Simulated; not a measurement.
Reactions of C$_{2}$H$_{3}$ClFGeN, SMILES `[CH3][Ge]([F])([Cl])[C]#N`.

Gas-phase electronic energies from the program, PBE0-D4/def2-TZVP geometries. CCSD(T)/CBS is the MP2 limit (def2-TZVPP, def2-QZVPP) plus CCSD(T) − MP2 in def2-TZVPP, frozen cores. This one scheme is used for every species. No spin–orbit coupling; open shells (•) take unrestricted orbitals. For Ge outer-core shells are correlated without core-valence functions, which leaves a few kJ/mol of doubt a bond. Scalar relativity is left out up to krypton. One conformer a species, not always the lowest.

Problem. Order these by ΔE at CCSD(T)/CBS, lowest first. (Estimate.)
A. `[CH3][Ge]([F])([Cl])[C]#N` + HCl → `N#[C][Ge]([F])([Cl])[Cl]` + CH₄
B. `[CH3][Ge]([F])([Cl])[C]#N` + H–F → `[CH3][Ge]([F])([F])[C]#N` + HCl
C. `[CH3][Ge]([F])([Cl])[C]#N` + `C=N` → `C=NC#N` + `[CH3][GeH]([F])[Cl]`
D. `[CH3][Ge]([F])([Cl])[C]#N` + H₂ → `N#[C][GeH]([F])[Cl]` + CH₄
E. `[CH3][Ge]([F])([Cl])[C]#N` + H₂O → `[CH3][Ge]([OH])([F])[Cl]` + `C#N`
F. `[CH3][Ge]([F])([Cl])[C]#N` → `[CH3]`• + `N#[C][Ge]([F])[Cl]`•

Solution. A (-50.9 kJ/mol), E (-36.0 kJ/mol), D (-10.4 kJ/mol), B (+10.6 kJ/mol), C (+58.7 kJ/mol), F (+386.7 kJ/mol).

Largest T1 diagnostic: 0.016, for `C=NC#N`.

Wall times of runs on species here: PBE0-D4/def2-TZVP vibrational analysis (16 runs), 0.15 s to 3.4 min each. They ran on 2 to 4 threads of various AMD EPYC and Arm Neoverse processors (where recorded), plus one NVIDIA H100 GPU for one of the runs. Some shared hosts and GPUs; development build.
